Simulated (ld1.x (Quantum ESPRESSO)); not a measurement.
Building the ultrasoft potential for La (Z = 57) (PBEsol, scalar-relativistic).

```
Element                 : lanthanum (La)
Generator               : ld1.x (Quantum ESPRESSO) 7.5
Type                    : ultrasoft
Functional              : PBEsol
Relativity              : scalar-relativistic
Frozen core             : [Kr] 4d10 5s2
Valence charge          : 9
Reference configuration : 4f0 5p6 5d1 6s1.5 6p0.5
Partial waves           : 6s (bound): rcut 2.70, rcutus 3.45 bohr; 6s channel at 1.4 Ry: rcut 2.70, rcutus 3.45 bohr; 5p (bound): rcut 2.35, rcutus 2.75 bohr; 6p (bound): rcut 2.35, rcutus 2.75 bohr; 5d (bound): rcut 2.95, rcutus 4.10 bohr; 5d channel at 2 Ry: rcut 2.95, rcutus 4.10 bohr; 4f (bound, empty): rcut 1.40, rcutus 1.80 bohr; 4f channel at 2 Ry: rcut 1.40, rcutus 1.80 bohr
Local potential         : all-electron potential smoothed inside 1.55 bohr (lloc = -1)
Core correction         : a·sin(br)/r model core, default radius (core density twice the valence density)
Augmentation charge     : PSQ, radius 1.30 bohr
```

Does this generation succeed?

No. ld1.x (Quantum ESPRESSO) 7.5 stopped with "chargeps: negative rho": the pseudo-density turned negative during the self-consistent test, most likely because a state had been found with a wrong node count and its wave set to zero before. Before that it printed "Warning: n=1, l=0 expected 0 nodes, found 1".

Timing: the run behind this lasted 0.19 s of wall time on one thread (processor not recorded).
